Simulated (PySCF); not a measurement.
Several species in one continuum solvent.

Level: PBE0/pcSseg-1 in PySCF, non-relativistic, each on one gas-phase PBE0-D3(BJ)/def2-SVP geometry that isn't relaxed in the solvent. The solvent is an IEF-PCM continuum (Bondi radii, 1.10 Å for H, scaled by 1.2). The model holds no explicit solvent molecules, cavitation or dispersion. Spin–orbit coupling is left out although an atom past zinc is present.

Task: Order them by E(solvent) − E(gas) in water (ε = 78.36), most negative first (kcal/mol).
A. 2(5H)-thiophenone (`S1C(=O)C=CC1`)
B. trifluoromethoxide anion, `[O-]C(F)(F)F`
C. hydrogen selenide (`[SeH2]`)
D. `[SH:1][c:2]1[cH:3][cH:4][cH:5][o:6]1` with H–S1–C2–C3 180°

Result: B (-62.6), A (-7.0), D (-4.4), C (-2.6).

```
      SMILES  charge  ΔE (kcal/mol)  polarisation term (kcal/mol)  HOMO shift (eV)  dipole gas (D)  dipole solvent (D)  atoms
[O-]C(F)(F)F      -1          -62.6                         -62.8            -5.56               –                   –      5
  O=C1C=CCS1       0           -7.0                          -9.0            -0.04            4.64                6.36     10
    Sc1ccco1       0           -4.4                          -4.9            -0.04            0.87                1.12     10
      [SeH2]       0           -2.6                          -3.0            -0.01            0.96                1.34      3
```

The ion comes first with 62.6 kcal/mol, the neutral species gain 7.0 at most. The polarisation term is half the interaction of the solute with the induced surface charges. No dipole is given for ions, as it depends on the origin.

Cost: 8 timed runs behind this (PBE0/pcSseg-1 NMR shielding; inputs of 3 to 10 atoms) took 0.79 to 9.4 s of wall time each (median 6.5 s), on one thread of various AMD EPYC, Arm Neoverse and Intel Xeon processors (where recorded). Some hosts were shared with other jobs, which can slow a run.
